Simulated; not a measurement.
Results of a calculation; reference values are marked as such.
Species: In+. Configuration: [Ar] 3d10 4s2 4p4 4d10 5s2 5p2 (not the ground configuration). Code: a radial shooting solver on a logarithmic mesh with Libxc functionals. Model: scalar-relativistic Kohn-Sham, PBE, spin-unpolarised, spherical densities, point nucleus.

Normalised radial functions P(r) = r R(r), r in bohr:

| r | 3d | 4d | 5s |
|---|---|---|---|
| 0.005006 | 0.0005 | 0.0002 | 0.0690 |
| 0.006676 | 0.0010 | 0.0004 | 0.0822 |
| 0.008904 | 0.0023 | 0.0009 | 0.0943 |
| 0.01188 | 0.0051 | 0.0020 | 0.1027 |
| 0.01584 | 0.0112 | 0.0044 | 0.1028 |
| 0.02113 | 0.0241 | 0.0094 | 0.0887 |
| 0.02818 | 0.0506 | 0.0197 | 0.0545 |
| 0.03758 | 0.1027 | 0.0400 | -0.0026 |
| 0.05013 | 0.2001 | 0.0778 | -0.0766 |
| 0.06686 | 0.3688 | 0.1425 | -0.1454 |
| 0.08917 | 0.6335 | 0.2421 | -0.1695 |
| 0.1199 | 1.0060 | 0.3759 | -0.1048 |
| 0.1599 | 1.4083 | 0.5024 | 0.0481 |
| 0.2133 | 1.7176 | 0.5520 | 0.2113 |
| 0.2844 | 1.7689 | 0.4298 | 0.2423 |
| 0.3794 | 1.4817 | 0.0839 | 0.0519 |
| 0.506 | 0.9633 | -0.4155 | -0.2526 |
| 0.6749 | 0.4590 | -0.8659 | -0.3900 |
| 0.9001 | 0.1481 | -1.0458 | -0.1604 |
| 1.201 | 0.0292 | -0.9001 | 0.3126 |
| 1.601 | 0.0031 | -0.5804 | 0.6928 |
| 2.136 | 0.0001 | -0.2810 | 0.7593 |
| 2.848 | 0.0000 | -0.0978 | 0.5490 |
| 3.799 | 0.0000 | -0.0223 | 0.2658 |
| 5.067 | 0.0000 | -0.0029 | 0.0825 |
| 6.758 | 0.0000 | -0.0002 | 0.0147 |
| 9.014 | 0.0000 | 0.0000 | 0.0013 |

3d: eigenvalue -460.47 eV, 0 radial nodes, <r> = 0.324 bohr, 90 % of the charge inside 0.511 bohr. 4d: eigenvalue -39.637 eV, 1 radial node at r = 0.400 bohr, <r> = 1.09 bohr, 90 % of the charge inside 1.68 bohr. 5s: eigenvalue -19.884 eV, 4 radial nodes at r = 0.0372, 0.148, 0.399, 1.000 bohr, <r> = 2.24 bohr, 90 % of the charge inside 3.26 bohr.

The calculation behind this took 0.16 s on one thread (processor not recorded).
